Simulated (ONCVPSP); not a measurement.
**Transferability test, ONCV potential for Am (Z = 95)**

Am, optimised norm-conserving Vanderbilt (ONCV), made with ONCVPSP 4.0.1 (PBE, scalar-relativistic). Core [Xe] 4f14 5d10, reference 5f7 6s2 6p6 7s1.5 7p0.5. Waves: 6s+7s: rc 2.70 bohr, ncon 4, nbas 7, qcut 5.5 1/bohr, 2 projectors; 6p+7p: rc 2.90 bohr, ncon 4, nbas 7, qcut 4.9 1/bohr, 2 projectors; d scattering state at 0.05 Ha: rc 3.10 bohr, ncon 4, nbas 8, qcut 3.5 1/bohr, 3 projectors, debl 3.8 Ha; 5f: rc 1.20 bohr, ncon 3, nbas 6, qcut 10 1/bohr, 2 projectors, debl 1.6 Ha. Local part: polynomial inside 0.90 bohr (lpopt 5, dvloc0 4 Ha). Core correction: Teter function, fcfact 4.75, rcfact 1.7.

Energies are relative to the spin-unpolarised reference configuration 5f7 6s2 6p6 7s1.5 7p0.5; without spin polarisation the order of configurations can differ from experiment. Not all tests gave a result: 1 of 4 tests not solved or not reliable.

```
valence configuration  charge  ΔE all-electron (eV)  error AE − PS (meV)
  5f7 6s2 6p6 7s2 7p0       0                -1.500                 +0.4
  5f7 6s2 6p6 7s1 7p0      +1                 4.893                 -4.3
  5f7 6s2 6p6 7s0 7p0      +2                16.768                  -25
```

Levels in the configuration 5f7 6s2 6p6 7s0 7p0:

| level | all-electron (eV) | pseudo (eV) |
| --- | --- | --- |
| 5f | -16.054 | -16.088 |
| 6s | -64.493 | -64.492 |
| 6p | -36.476 | -36.473 |

Note: ghosts flagged at negative energy: s at -385.4 eV, p at -175.6 eV; GHOST(+) flagged for d at 215.1 eV. A true bound ghost makes a file unfit for plane-wave use.

The ONCVPSP run behind this took 5.5 s of wall time on one thread (processor not recorded).
